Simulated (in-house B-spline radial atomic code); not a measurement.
## RPA and G0W0 on SCAN: Bh⁷⁺

Configuration [Rn] 5f14, mean-field start SCAN. Computed with a B-spline radial code for spherical atoms: all electrons, scalar-relativistic (spin-free one-electron X2C), finite nucleus, each spin shell either full or empty, empty states to l = 9 with an (l + 1/2)⁻⁴ tail; G0W0 by contour deformation at full frequency.

Without the two-electron picture change, the correlation of inner shells comes somewhat too large for so heavy an element.

Command:
```bash
python run_gw.py task.json out
```
Settings (radii: box in bohr, nucleus in fm):
```
Z                        107
electrons                100
configuration            [Rn] 5f14
hamiltonian              x2c
method                   scan,scan
lmax                     9
rms_radius               5.97332
spin_polarised           False
box_radius               8.41
intervals                65
```

Run time, properties included: 7.4 s on 1 thread of Arm Neoverse N1 (shared host).

Energies (hartree):

```json
{"term": "mean-field total", "value": "-41553.55566"}
{"term": "Hartree-Fock functional on these orbitals", "value": "-41540.54980"}
{"term": "direct second order", "value": "-11.177"}
{"term": "second-order exchange", "value": "2.6839"}
{"term": "SOSEX correction", "value": "2.54"}
```

What is the RPA correlation energy, and what remains with SOSEX?

RPA gives -9.8684 hartree (-2.69 eV per electron); RPA + SOSEX gives -7.3284, and the second-order doubles -8.4929 hartree (no singles). SOSEX takes back 26 % of the RPA value.

Quasi-particle levels (eV):

| level | occupied | mean field | Σx - vxc | Σc | QP weight | G0W0 |
| --- | --- | --- | --- | --- | --- | --- |
| 5f | yes | -122.57 | -13.01 | ? | ? | ? |
| 6p | yes | -128.24 | -9.07 | -0.99 | 0.968 | -138.30 |
| 6d | no | -80.32 | 7.94 | -1.86 | 0.977 | -74.24 |

G0W0 = mean field + (Σx - vxc) + Σc, with Σc (partial-wave tail included) taken at the quasi-particle energy. Only the outer levels were computed. Levels of low weight are left out.

Where does G0W0 put 5f?

At -134.37 eV, with Σc = 1.20 eV and a quasi-particle weight of 0.954. The tabulated removal energy is 134 ± 2.1 eV (NIST, tabulated theory); the calculation leaves out spin-orbit coupling, Breit and QED terms, and what these don't explain is the method's own error.
